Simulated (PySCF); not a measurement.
CH4ClFO2Si. Atoms are numbered in the order given.

```xyz
10

C     -2.1495    -0.4629     1.0020
O     -1.2171     0.5313     0.6563
Si     0.3030     0.2946     0.1448
O      1.2027    -0.3626     1.3398
F      0.8818     1.7242    -0.2927
Cl     0.3518    -0.9045    -1.5174
H     -1.8355    -1.0092     1.9067
H     -2.2884    -1.1872     0.1815
H     -3.1138     0.0240     1.2039
H      2.0909    -0.6653     1.1300
```

Coordinates come from a PBE0-D3(BJ)/def2-SVP optimisation. One conformer was computed; it need not be the lowest.

Calculation: PySCF with PBE/def2-TZVP.

ESP charges are fitted to the potential on shells at 1.4 to 2.0 van der Waals radii. Atomic charges (e):

| atom | ESP fit | Löwdin | Mulliken | meta-Löwdin | IAO |
|---|---|---|---|---|---|
| C1 | -0.33 | -0.36 | -0.22 | -0.13 | -0.21 |
| O2 | -0.14 | 0.13 | -0.26 | -0.58 | -0.61 |
| Si3 | 0.49 | -0.53 | 0.70 | 1.47 | 1.60 |
| O4 | -0.52 | -0.06 | -0.45 | -0.72 | -0.77 |
| F5 | -0.20 | 0.05 | -0.26 | -0.47 | -0.51 |
| Cl6 | -0.14 | 0.26 | -0.22 | -0.29 | -0.32 |
| H7 | 0.15 | 0.11 | 0.13 | 0.12 | 0.14 |
| H8 | 0.12 | 0.11 | 0.12 | 0.11 | 0.14 |
| H9 | 0.15 | 0.11 | 0.13 | 0.13 | 0.16 |
| H10 | 0.41 | 0.18 | 0.32 | 0.36 | 0.38 |

Give the Mayer and Wiberg (Löwdin basis) orders of the bonds. (The exact figures need the calculation; the answer reports its results.)


| bond | Mayer | Wiberg |
|---|---|---|
| C1–O2 | 0.95 | 1.51 |
| O2–Si3 | 1.28 | 1.61 |
| Si3–O4 | 1.29 | 1.73 |
| Si3–F5 | 1.20 | 1.74 |
| Si3–Cl6 | 1.16 | 1.81 |
| C1–H7 | 0.96 | 0.94 |
| C1–H8 | 0.96 | 0.93 |
| C1–H9 | 0.96 | 0.94 |
| O4–H10 | 0.87 | 1.01 |
